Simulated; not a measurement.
Reactions of CH9NO2Si2 (`CN([SiH3])[SiH](O)O`).

Gas-phase electronic energies from the program, PBE0-D4/def2-TZVP geometries. CCSD(T)/CBS adds triple-zeta CCSD(T) − MP2 to the extrapolated MP2 energy (def2 sets, frozen cores). This one scheme is used for every species. DFT in def2-TZVPP. Elements past krypton have def2 core potentials. For Ge, Sb outer-core shells are correlated without core-valence functions, which leaves a few kJ/mol of doubt a bond. Scalar relativity is left out up to krypton. Each species was taken in one conformer, which may not be the lowest.

| reaction | CCSD(T)/CBS(def2) (kcal/mol) |
| --- | --- |
| `CN([SiH3])[SiH](O)O` + `[SbH3]` → `[SiH3][SbH2]` + `CN[SiH](O)O` | 2.9 |
| `CN([SiH3])[SiH](O)O` + `OBCF` → `OB([SiH3])CF` + `CN[SiH](O)O` | ? |
| `CN([SiH3])[SiH](O)O` + `O[SiH](F)S` → `O[SiH](O)S[SiH](O)F` + `CN[SiH3]` | -0.4 |
| `CN([SiH3])[SiH](O)O` + `O[SiH](F)C[SiH3]` → `O[SiH](O)C[SiH](O)F` + `CN([SiH3])[SiH3]` | -2.3 |
| `CN([SiH3])[SiH](O)O` + `C1=NCO1` → `[SiH3]C1=NCO1` + `CN[SiH](O)O` | ? |
| `CN([SiH3])[SiH](O)O` + `Cl[CH2][GeH3]` → `O[SiH](O)CCl` + `C[N]([SiH3])[GeH3]` | 11.9 |
| `CN([SiH3])[SiH](O)O` + `[SiH3][SiH2][GeH3]` → `[SiH3][SiH2][SiH2][GeH3]` + `CN[SiH](O)O` | 9.5 |
| `CN([SiH3])[SiH](O)O` + `CO[SiH2]F` → `O[SiH](O)O[SiH2]F` + `CN(C)[SiH3]` | -20.5 |
| `CN([SiH3])[SiH](O)O` + `C=C(N)S` → `C=C(N)S[SiH3]` + `CN[SiH](O)O` | -3.0 |
| `CN([SiH3])[SiH](O)O` + NH₃ → `N[SiH](O)O` + `CN[SiH3]` | ? |

(1) Fill in the missing values. (Best estimate.)

Largest T1 diagnostic: 0.015, for `C1=NCO1`.

Results:

(1) The program gave: `CN([SiH3])[SiH](O)O` + `OBCF` → `OB([SiH3])CF` + `CN[SiH](O)O`: +16.3 kcal/mol; `CN([SiH3])[SiH](O)O` + `C1=NCO1` → `[SiH3]C1=NCO1` + `CN[SiH](O)O`: +12.9 kcal/mol; `CN([SiH3])[SiH](O)O` + NH₃ → `N[SiH](O)O` + `CN[SiH3]`: +2.3 kcal/mol.

Wall-clock times of runs on species here (4 to 15 atoms): PBE0-D4/def2-TZVPP single point (26 runs), 0.35 to 20 s each on 2 to 8 threads, plus one NVIDIA H100 GPU for 3 of the runs; PBE0-D4/def2-TZVP vibrational analysis (18 runs), 3.5 s to 9.5 min each on 2 to 8 threads. They ran on various AMD EPYC, Arm Neoverse and Intel Xeon processors (where recorded). Some hosts and some GPUs were shared, so the times are rough. The program was a development build.
